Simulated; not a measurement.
The protactinium anion Pa- inside a hard spherical wall (all orbitals vanish at R), configuration held at [Rn] 5f2 6d2 7s2 and not refilled when levels cross. Method: scalar-relativistic Kohn-Sham, r2SCAN, spin-polarised, spherical densities, finite nucleus; open shells are filled with parallel spins first (spin-orbit coupling, left out, can overturn this in heavy ions); meta-GGA in the generalised Kohn-Sham scheme; Fermi nuclear charge, rms radius 5.6995 fm; computed with a radial shooting solver on a logarithmic mesh with Libxc functionals. Eigenvalues in eV for spin up, with the zero of energy where the potential of the charges vanishes at infinity; a dash marks a level that is unbound or too diffuse for the functional's potential to be trusted. A positive occupied level is held by the wall or, in an anion where self-interaction has pushed it up, behind a barrier. The pressure on the wall is -dE/dV.

R (bohr)	E (hartree)	kinetic (hartree)	e(6p)	e(7s)	e(6d)	e(7p, empty)	e(5f)	e(7d, empty)	pressure (GPa)
20	-27193.8455	31802.034	-18.740	-0.477	1.621	1.817	2.283	2.544	0.000781
12	-27193.8394	31802.060	-18.172	-0.080	2.098	2.579	2.848	5.279	0.0522
6	-27193.5650	31803.144	-13.262	4.794	6.689	10.600	7.901	21.805	14.6
5	-27193.1856	31804.552	-10.295	9.677	10.181	18.172	11.223	34.099	57.2
3	-27186.7689	31828.532	12.794	66.860	42.676	93.047	36.557	131.99	2790
2.5	-27177.7795	31859.329	36.324	128.11	76.194	165.70	57.638	217.87	10600
1.5	-27056.5121	32229.047	296.24	676.09	394.91	770.84	215.48	871.80	379000

Timing: 7 timed runs behind this took 0.36 to 0.68 s of wall time each (median 0.39 s), on one thread (processor not recorded).
